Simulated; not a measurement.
`C[O][SbH][F]` + SiH₄ → `C[O][SbH][SiH3]` + H–F at 700 K and 1 bar (formal exchange of groups at the Sb–F bond).

Program: an electronic-structure code. Geometries: PBE0-D4/def2-TZVP. ΔE: electronic, gas phase. CBS: MP2 limit from def2 TZ/QZ plus the TZ coupled-cluster correction, frozen cores. This one scheme is used for every species. Elements past krypton have def2 core potentials. For Sb outer-core shells are correlated without core-valence functions, which leaves a few kJ/mol of doubt a bond. One conformer a species, not always the lowest.

```tsv
species	CCSD(T)/CBS energy (Eh)	H − E (kJ/mol)	S (J/(mol·K))
`C[O][SbH][F]`	-455.46005	194.7	425.1
SiH₄	-291.46306	115.5	252.9
`C[O][SbH][SiH3]`	-646.51193	274.5	507.1
H–F	-100.39570	45.2	198.5
```

H − E and S are ideal-gas, rigid-rotor, harmonic terms from PBE0-D4/def2-TZVP, for one conformer and one mirror image of each species. 1 Eh = 2625.50 kJ/mol, R = 8.31446 J/(mol·K).

By hand: ΔE, ΔH, ΔS and ΔG.

ΔE = (-646.51193) + (-100.39570) − (-455.46005) − (-291.46306) = 0.01548 Eh = 40.6 kJ/mol. Δ(H − E) = 274.5 + 45.2 − 194.7 − 115.5 = 9.5, so ΔH = 50.1 kJ/mol. ΔS = 507.1 + 198.5 − 425.1 − 252.9 = 27.6 J/(mol·K). ΔG = 50.1 − 700 × (27.6)/1000 = 30.8 kJ/mol.

By hand: the equilibrium constant, and the temperature at which ΔG would vanish if ΔH and ΔS stayed fixed.

log₁₀ K = −ΔG/(RT ln 10) = -2.3. ΔG = 0 at ΔH/ΔS = 1815 K.

TΔS isn't small against ΔH here. A doubt of 5 kJ/mol in ΔE shifts log₁₀ K by 0.4 here. Other conformers and mirror images would add mixing entropy, several J/(mol·K) or more a flexible species. Modes under 60 cm⁻¹, often nearly free rotors, make the harmonic entropy too high. These are equilibria of isolated gas molecules and say nothing of rates. Largest T1 diagnostic: 0.015 (customary marks: 0.02 for closed shells, 0.045 for open ones).

Wall-clock times of runs on species here (2 to 11 atoms): PBE0-D4/def2-TZVP relaxation (4 runs), 0.76 to 68 s each; PBE0-D4/def2-TZVP vibrational analysis (4 runs), 1.2 s to 2.7 min each. They ran on 2 to 4 threads of Arm Neoverse V1 (where recorded). Some hosts were shared, and the program was a development build.
